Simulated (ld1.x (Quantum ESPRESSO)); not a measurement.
## Logarithmic derivatives: mendelevium (Md), PAW

* Element: Md (Z = 101)
* Generator: ld1.x (Quantum ESPRESSO) 7.5
* Type: PAW
* Functional: LDA (PZ)
* Relativity: scalar-relativistic
* Frozen core: [Rn] 5f12
* Valence charge: 3
* Reference configuration: 6d2 7s1 7p0
* Partial waves: 7s (bound): rcut 2.40, rcutus 3.05 bohr; 7s channel at 0.05 Ry: rcut 2.40, rcutus 3.05 bohr; 7p (bound, empty): rcut 3.70, rcutus 4.80 bohr; 7p channel at 0.65 Ry: rcut 3.70, rcutus 4.80 bohr; 6d (bound): rcut 1.85, rcutus 2.25 bohr; 6d channel at 5.25 Ry: rcut 1.85, rcutus 2.25 bohr
* Local potential: all-electron potential smoothed inside 2.65 bohr (lloc = -2)
* Core correction: Bessel-smoothed model core inside 1.05 bohr
* Augmentation charge: PSQ, radius 1.55 bohr

The phase is arctan(r·u′/u) with u = r·R(r), unwrapped; energies in Ry, scanned from -2 to 5 Ry. A pole is an energy at which the radial function vanishes at the test radius. The pseudo phase is shifted by a multiple of π to meet the all-electron one at the reference energy, and phase errors are pseudo minus all-electron; the curves can meet again beyond the range given. Levels narrower than the energy grid can be missing from the lists of poles.

**Question.** For each channel, where are the poles, and over which energies does the pseudopotential scatter like the atom?

**Answer.**

```csv
channel,radius (bohr),reference energy (Ry),"poles, all-electron","poles, pseudo",unbroken range about the reference energy with phases within 0.05 rad,phase error 1 Ry above the reference energy (rad)
s,5.23,-0.37,"-0.23, 1.60, 4.51","-0.23, 1.59, 2.67, 4.61",below 2.3,-0.003
p,5.23,-0.09,"0.36, 2.46","0.36, 1.85, 3.00",below 1.1,-0.002
d,5.23,-0.11,"-0.02, 1.36, 3.77","-0.02, 1.36, 3.77",the whole range,+0.000
```

Phases in the p channel:

```csv
E (Ry),all-electron,pseudo
-2.00,1.429,1.428
-1.52,1.404,1.403
-1.04,1.360,1.360
-0.56,1.244,1.244
-0.08,-0.408,-0.408
0.40,-1.590,-1.590
0.88,-1.825,-1.825
1.36,-3.842,-4.034
1.84,-4.582,-4.707
2.32,-4.692,-7.677
2.80,-4.759,-7.827
3.28,-4.848,-7.889
3.76,-5.283,-7.966
4.24,-7.591,-8.324
4.72,-7.767,-10.762
```

Time and hardware: the run behind this took 2.4 s of wall time on one thread (processor not recorded).
